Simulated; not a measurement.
Values are calculated unless marked as measured or tabulated.
Ar2+, 16 electrons, occupied as [Ne] 3p6 (not the ground configuration).

Level of theory: scalar-relativistic Kohn-Sham, PBEsol, spin-polarised, spherical densities, finite nucleus; Fermi nuclear charge, rms radius 3.4274 fm (a radial shooting solver on a logarithmic mesh with Libxc functionals).

Energy parts (eV):
| part | energy |
|---|---|
| total | -14305.883 |
| kinetic | 14379.536 |
| electron-nucleus | -33697.847 |
| Hartree | 5803.535 |
| exchange-correlation | -791.107 |

Orbitals (lengths in bohr, moments of r in powers of bohr):
orbital	occ.	eigenvalue (eV)	<r^4>
1s	2	-3148.566	0.0002532
2s	2	-328.6878	0.07414
2p	6	-261.9353	0.06540
3s	0	-51.5805	6.459
3p	6	-36.3973	10.34
3d	0	-15.4546	42.84

The highest occupied level is 3p at -36.397 eV. The configuration is held as typed, so some empty levels lie below it. The electron density at the nucleus is 4306 e/bohr^3 (large components only). Summed over all electrons, <r^2> = 16.29 bohr^2, which gives a Langevin (diamagnetic) susceptibility term of -12.9 x 10^-6 cm^3/mol. The density falls to 0.001 e/bohr^3 at r = 3.24 bohr.

The run behind this needed 0.07 s of wall time on one thread (processor not recorded).
